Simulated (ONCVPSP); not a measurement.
An odd input for ONCVPSP 4.0.1 (Cm)

Command:

```bash
oncvpsp.x < Cm.dat > Cm.out
```

Input:

```
# ATOM AND REFERENCE CONFIGURATION
# atsym  z   nc   nv     iexc    psfile
  Cm 96.00   13    3        4      upf
#
#   n    l    f
    1    0    2.00
    2    0    2.00
    2    1    6.00
    3    0    2.00
    3    1    6.00
    3    2   10.00
    4    0    2.00
    4    1    6.00
    4    2   10.00
    4    3   14.00
    5    0    2.00
    5    1    6.00
    5    2   10.00
    5    3    7.00
    6    0    2.00
    6    1    6.00
#
# PSEUDOPOTENTIAL AND OPTIMIZATION
# lmax
    3
#
#   l,   rc,      ep,       ncon, nbas, qcut
    0    1.55    0.00    4    9    3.90
    1    1.60    0.00    4    8    5.10
    2    1.35    0.10    4   14    6.30
    3    1.45    0.00    4    9   10.20
#
# LOCAL POTENTIAL
# lloc, lpopt,  rc(5),   dvloc0
    4    2    1.05    0.00
#
# VANDERBILT-KLEINMAN-BYLANDER PROJECTORs
# l, nproj, debl
    0    3    3.50
    1    2    3.00
    2    3    0.80
    3    1    3.40
#
# MODEL CORE CHARGE
# icmod, fcfact, rcfact
    3    2.25    1.70
#
# LOG DERIVATIVE ANALYSIS
# epsh1, epsh2, depsh
   -4.00    5.00    0.02
#
# OUTPUT GRID
# rlmax, drl
    6.00    0.01
#
# TEST CONFIGURATIONS
# ncnf
    4
# nvcnf
#   n    l    f
    5
    5    3    7.00
    6    0    2.00
    6    1    6.00
    6    2    1.00
    7    0    2.00
#
    5
    5    3    7.00
    6    0    2.00
    6    1    6.00
    6    2    1.00
    7    0    1.00
#
    4
    5    3    7.00
    6    0    2.00
    6    1    6.00
    6    2    1.00
#
    6
    5    3    7.00
    6    0    2.00
    6    1    6.00
    6    2    1.00
    7    0    1.00
    7    1    1.00
#
```

This is an input that runs to its end, with one change: nbas of l = 2 set to 14. The unchanged file is no sound one. Note: ghosts flagged at negative energy: d at -145.4 eV; GHOST(+) flagged for p at 104.5 eV, s at 202.6 eV, d at 473.3 eV. A true bound ghost makes a file unfit for plane-wave use.

How does the run end?

The program refuses the input: "test_data: must have ncon+2 <= nbas <= ncon+5, l= 2".

```
ONCVPSP  (Optimized Norm-Conservinng Vanderbilt PSeudopotential)
scalar-relativistic version 4.0.1

test_data: must have ncon+2 <= nbas <= ncon+5, l=   2
ERROR: test_data found   1 ERROR; stopping
```
